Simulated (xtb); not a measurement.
C2H2BF2N, SMILES FB1C=N[C@H]1F. All values are semi-empirical tight-binding results from xtb (GFN2-xTB unless named), good for trends rather than for accurate numbers. Geometry: GFN2-xTB. The structure was generated by enumeration; whether it is a known compound was not checked.

```json
{
 "orbital_gap": "2.86 eV",
 "dipole_moment": "1.81 D",
 "zero_point_energy": "28.0 kcal/mol",
 "G − E(el) at 298.15 K (modified RRHO)": "9.9 kcal/mol",
 "static polarisability (D4 model)": "41.5 bohr³",
 "solvation energy, GFN2-xTB/ALPB(water)": "-3.8 kcal/mol",
 "solvation energy, GFN2-xTB/ALPB(chcl3)": "-4.9 kcal/mol"
}
```

Computed IR lines (harmonic; lines under 4 % of the strongest left out, lines within 3 cm⁻¹ merged):
ν (cm⁻¹): 311 (w), 546 (m), 682 (w), 828 (m), 968 (w), 976 (m), 1070 (s), 1110 (w), 1158 (m), 1266 (w), 1376 (vs), 1587 (m), 2957 (w), 3115 (w) (against the strongest line: vs over 80 %, s over 45 %, m over 15 %, w over 4 %, vw less)
